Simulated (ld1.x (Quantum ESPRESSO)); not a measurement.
**How hard is this cobalt TM semilocal potential?**

```
Element                 : Co
Generator               : ld1.x (Quantum ESPRESSO) 7.5
Type                    : norm-conserving Troullier–Martins (semilocal form)
Functional              : PBEsol
Relativity              : scalar-relativistic
Frozen core             : [Ar]
Valence charge          : 9
Reference configuration : 3d7 4s2 4p0
Partial waves           : 4s (bound): rc 1.95 bohr; 3d (bound): rc 1.65 bohr; 4p (bound, empty): rc 3.05 bohr
Local potential         : the p channel
Core correction         : none
```

The pseudo-atom Hamiltonian at the reference potential is diagonalised in spherical Bessel functions j_l(qr) that vanish at 20 bohr, with q² up to the cutoff. All-electron valence levels (Ry): 4s -0.4034, 3d -0.6049, 4p -0.0917.

How do the lowest levels (Ry) of each channel move with the cutoff, and are there ghosts?

```json
{"cutoff (Ry)": "8", "s #1": "-0.3994", "s #2": "0.0066", "d #1": "0.0331", "d #2": "0.1364", "p #1": "-0.0914", "Σ f·Δε (mRy)": "4474.0"}
{"cutoff (Ry)": "15", "s #1": "-0.4011", "s #2": "0.0065", "d #1": "0.0330", "d #2": "0.1351", "p #1": "-0.0916", "Σ f·Δε (mRy)": "4470.0"}
{"cutoff (Ry)": "30", "s #1": "-0.4033", "s #2": "0.0063", "d #1": "0.0323", "d #2": "0.1239", "p #1": "-0.0917", "Σ f·Δε (mRy)": "4460.4"}
{"cutoff (Ry)": "45", "s #1": "-0.4034", "s #2": "0.0063", "d #1": "-0.1815", "d #2": "0.0350", "p #1": "-0.0917", "Σ f·Δε (mRy)": "2963.4"}
{"cutoff (Ry)": "60", "s #1": "-0.4034", "s #2": "0.0063", "d #1": "-0.5028", "d #2": "0.0341", "p #1": "-0.0917", "Σ f·Δε (mRy)": "714.2"}
{"cutoff (Ry)": "90", "s #1": "-0.4034", "s #2": "0.0063", "d #1": "-0.6026", "d #2": "0.0340", "p #1": "-0.0917", "Σ f·Δε (mRy)": "15.8"}
{"cutoff (Ry)": "140", "s #1": "-0.4034", "s #2": "0.0063", "d #1": "-0.6046", "d #2": "0.0340", "p #1": "-0.0917", "Σ f·Δε (mRy)": "1.7"}
{"cutoff (Ry)": "200", "s #1": "-0.4034", "s #2": "0.0063", "d #1": "-0.6049", "d #2": "0.0340", "p #1": "-0.0917", "Σ f·Δε (mRy)": "0.1"}
{"cutoff (Ry)": "400", "s #1": "-0.4034", "s #2": "0.0063", "d #1": "-0.6049", "d #2": "0.0340", "p #1": "-0.0917", "Σ f·Δε (mRy)": "0.0"}
```

Result: no extra level below or beside the all-electron valence levels (s, d, p tested); the semilocal form is local in each channel, so this says nothing of the separable form that plane-wave codes build from it; 10 mRy is reached at 100 Ry and 1 mRy at 160 Ry.

Its largest configuration-test error is -428 meV.

Cost: the calculation behind this took 2 s (wall time) on one thread (processor not recorded).
